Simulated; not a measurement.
Reactions of `NC[CH2][ZnH]`.

Program: an electronic-structure code. Geometries: PBE0-D4/def2-TZVP. ΔE: electronic, gas phase. CCSD(T)/CBS is the MP2 limit (def2-TZVPP, def2-QZVPP) plus CCSD(T) − MP2 in def2-TZVPP, frozen cores. This one scheme is used for every species. DFT in def2-TZVPP. For Ge outer-core shells are correlated without core-valence functions, which leaves a few kJ/mol of doubt a bond. Scalar relativity is left out up to krypton. Each species was taken in one conformer, which may not be the lowest. Close contacts that the SMILES don't draw, and that count in the energies: Zn···N 2.48 Å in `NC[CH2][ZnH]`.

| reaction | CCSD(T)/CBS(def2) (eV) |
| --- | --- |
| `NC[CH2][ZnH]` + `F[SiH2][O][GeH3]` → `[ZnH][O][GeH3]` + `NCC[SiH2]F` | 0.57 |
| `NC[CH2][ZnH]` + `CCCC=O` → `O=C[CH2][ZnH]` + `CCCCN` | -0.10 |
| `NC[CH2][ZnH]` + `NCC1CO1` → `[ZnH][CH2]C1CO1` + `NCCN` | ? |
| `NC[CH2][ZnH]` + `NC1=C[SiH2]1` → `[ZnH][C]1=C[SiH2]1` + `NCCN` | ? |
| `NC[CH2][ZnH]` + NH₃ → `N[CH2][ZnH]` + CH₃NH₂ | 0.80 |
| `NC[CH2][ZnH]` + `BNC` → `B[N](C)[ZnH]` + `CCN` | -0.33 |

**Question.** Fill in the missing values. (An estimate is asked.)

**Answer.** The program gave: `NC[CH2][ZnH]` + `NCC1CO1` → `[ZnH][CH2]C1CO1` + `NCCN`: -0.04 eV; `NC[CH2][ZnH]` + `NC1=C[SiH2]1` → `[ZnH][C]1=C[SiH2]1` + `NCCN`: +0.16 eV.

Largest T1 diagnostic: 0.016, for `O=C[CH2][ZnH]`.

Wall times of runs on species here: PBE0-D4/def2-TZVP vibrational analysis (11 runs), 7.5 s to 2.9 min each. They ran on 2 to 4 threads of various AMD EPYC, Arm Neoverse and Intel Xeon processors (where recorded). Some shared hosts; development build.
